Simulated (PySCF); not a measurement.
# [CeF6]2−: one run

[CeF6]2− (singlet). PySCF 2.14.0, RKS PBE0, Ce x2c-SVPall, F x2c-SVPall; spin-free X2C-1e, Gaussian nucleus; density fitting; C-PCM eps 78.36 (cavity of 1.2 × van der Waals radii, 2.4 Å on f atoms and on d metals without a tabulated radius); no spin-orbit coupling. Purpose: basis and core treatment x2c-SVP.

```python
mol = gto.M(atom='''
Ce    -0.00000     0.00000     0.00000
F     -0.00000     0.00000     2.15477
F      0.00000    -0.00000    -2.15477
F      2.15477    -0.00000    -0.00000
F      0.00000     2.15477    -0.00000
F     -2.15477     0.00000     0.00000
F     -0.00000    -2.15477     0.00000''',
    basis={'Ce': 'x2c-SVPall', 'F': 'x2c-SVPall'},
    nucmod='G',
    charge=-2, spin=0)
mf = dft.RKS(mol, xc='PBE0')
mf.grids.atom_grid = (99, 590)  # f atoms: unpruned, at least (60, 302)
mf = mf.density_fit()  # fitting sets: Ce AutoAux, F AutoAux
mf = mf.sfx2c1e()
mf = mf.PCM(); mf.with_solvent.method = 'C-PCM'  # radii 1.2 x van der Waals (1.2 x 2.0 A for f atoms and untabulated d metals)
mf.with_solvent.eps = 78.36
mf.conv_tol = 1e-08; mf.max_cycle = 55
mf.kernel(dm0)  # dm0: free metal ions and neutral atoms
mf.nuc_grad_method().kernel()
```

Run from Python with OMP_NUM_THREADS=4; the lines above give its settings. Where DIIS fails, smearing, a level shift and second-order steps follow.
It took 33 s on 4 threads of Arm Neoverse V1 (shared host).

Problem. Where do the frontier levels lie, over both spins?

Solution. HOMO -8.62 eV, LUMO -2.16 eV. 

Problem. What are the Mulliken charges and spins?

Solution. 
```
atom  charge (e)  spin (e)
 Ce1       0.771     0.000
  F2      -0.462     0.000
  F3      -0.462     0.000
  F4      -0.462     0.000
  F5      -0.462     0.000
  F6      -0.462     0.000
  F7      -0.462     0.000
```

Problem. What forces act on the atoms (eV/Å)?

Solution. 
```
Ce   0.00  0.00  0.00
F    0.00  0.00 -0.16
F    0.00  0.00  0.16
F   -0.16  0.00  0.00
F    0.00 -0.16  0.00
F    0.16  0.00  0.00
F    0.00  0.16  0.00
```
Forces carry noise of the integration grid, about 0.01 to 0.03 eV/Å.
